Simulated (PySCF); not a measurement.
SnH2Me(SiH3): computed shieldings and shifts

SnH2Me(SiH3), CH8SiSn, point group C1.

Geometry:
```csv
atom,x (Å),y (Å),z (Å)
Sn1,0.756,0.152,0.535
H2,0.776,0.149,2.254
H3,2.383,0.166,-0.019
C4,-0.237,1.937,-0.154
H5,0.275,2.825,0.243
H6,-1.281,1.944,0.189
H7,-0.220,1.977,-1.252
Si8,-0.429,-1.964,-0.318
H9,-1.821,-2.039,0.227
H10,0.310,-3.192,0.107
H11,-0.512,-1.955,-1.812
```

GIAO calculations in PySCF 2.14 on the PBE0-D3(BJ)/def2-SVP structure: isolated species, scalar relativity only through the core potential, equivalent atoms averaged; basis pcSseg-1 (def2-TZVP on Sn).

(1) Give the isotropic shieldings (ppm) with KT2, PBE0.

(2) And the chemical shifts, against references computed in the same way?

(3) Which part of the shielding of Si8 depends on the functional?

Results:

(1) 
```csv
atoms,environment,KT2,PBE0
Si8,"silicon bonded to Sn, 3 H",471.6,460.3
C4,"carbon bonded to Sn, 3 H",192.7,195.3
H2/H3,"hydrogen on a Sn bonded to C, Si",26.59,26.79
H9/H10/H11,hydrogen on a silicon bonded to Sn,27.60,27.69
H5/H6/H7,hydrogen on a carbon bonded to Sn,30.82,30.97
HOMO–LUMO gap (eV),–,5.93,7.77
```

(2) 
```tsv
atoms	nucleus, reference	KT2	PBE0
Si8	$^{29}$Si, TMS	-110.5	-108.3
C4	$^{13}$C, TMS	-9.4	-10.9
H2/H3	$^{1}$H, TMS	4.59	4.48
H9/H10/H11	$^{1}$H, TMS	3.58	3.58
H5/H6/H7	$^{1}$H, TMS	0.36	0.30
```

(3) Diamagnetic: KT2 883, PBE0 880 ppm; paramagnetic: KT2 -411, PBE0 -420 ppm.

Sn is described by an effective core potential, so it has no shielding of its own here; spin–orbit effects on the atoms bonded to it, which can be large, are absent, and the values of these neighbours are rough.

Wall times with 11 atoms in the input: PBE0/pcSseg-1 Sn:def2-TZVP NMR shielding, 14 s; KT2/pcSseg-1 Sn:def2-TZVP NMR shielding, 15 s. They ran on one thread (processor not recorded). This isn't a like-for-like benchmark.
